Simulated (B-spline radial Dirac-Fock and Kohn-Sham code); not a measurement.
Calculated with a radial B-spline solver, using relaxed Dirac-Fock hole states (ΔSCF) with Breit and QED corrections and a finite nucleus. Free neutral atoms.

Question: Order these X-ray lines by photon energy, lowest first.
A. Am Kβ2''
B. Tl Kβ2'
C. Cf Kα1
D. Th Kβ2''
E. Yb Kβ2''
F. Fr Kα2

Answer: E (60927.5 eV), F (83223.7 eV), B (84909.5 eV), D (108464.8 eV), C (115029.7 eV), A (123520.4 eV).
